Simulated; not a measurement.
The numbers below are computed, except where a source is named.
Neutral zirconium, configuration [Kr] 4d2 5s2. Level of theory: scalar-relativistic Kohn-Sham, LDA (Slater exchange, VWN5 correlation), spin-polarised, spherical densities, point nucleus; open shells are filled with parallel spins first (spin-orbit coupling, left out, can overturn this in heavy ions) (a radial shooting solver on a logarithmic mesh with Libxc functionals).

X-ray form factor f0, the Fourier transform of the density (f0(0) = 40):

sin(theta)/lambda (1/angstrom),f0 (electrons)
0.05,38.895
0.1,36.420
0.15,33.772
0.2,31.348
0.25,29.135
0.3,27.105
0.4,23.627
0.5,20.890
0.6,18.669
0.8,14.968
1,11.878
1.25,9.022
1.5,7.252
2,5.551

Time and hardware: the calculation behind this took 0.26 s on one thread (processor not recorded).
